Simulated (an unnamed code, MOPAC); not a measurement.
Molecule: CBr, net charge 0, doublet state. SMILES: [C]Br
Coordinates optimised at B3LYP-D3(BJ)/def2-TZVP (unnamed code):
```
C
Br 1 1.8310
```
Charge 0, spin multiplicity 2.

Wanted: vertical ionisation energy to the singlet, in eV. Set-up: 6-31G* and kin with 6d, 5d where marked; each state is the SCF solution reached for its charge and spin; non-relativistic; UHF or UKS for open shells; spin-orbit terms left out. Ab initio and DFT rows: single points at B3LYP-D3(BJ) geometries (unnamed code). Semi-empirical rows: differences of heats of formation at the shared geometry for vertical values.

```json
[
 {"species": "charge 1, singlet", "coefficient": "+1", "E at PBE/6-31G* (unnamed code), Eh": "-2611.03203", "E at wB97M-V/def2-TZVPD (unnamed code), Eh": "-2611.61328", "heat of formation at PM6 (MOPAC), kcal/mol": "320.75"},
 {"species": "charge 0, doublet", "coefficient": "-1", "E at PBE/6-31G* (unnamed code), Eh": "-2611.35375", "E at wB97M-V/def2-TZVPD (unnamed code), Eh": "-2611.94404", "heat of formation at PM6 (MOPAC), kcal/mol": "121.51"}
]
```

 1 Eh = 27.2114 eV and 1 eV = 23.0605 kcal/mol.

### Question
Work the quantity out at each level.

### Answer

- PBE/6-31G*: the sum of coefficient times E is 0.32172 Eh, or 8.754 eV. Result: 8.75 eV.
- wB97M-V/def2-TZVPD: the sum of coefficient times E is 0.33076 Eh, or 9.000 eV. Result: 9.00 eV.
- PM6: the sum of coefficient times heat of formation is 199.24 kcal/mol, or 8.64 eV.
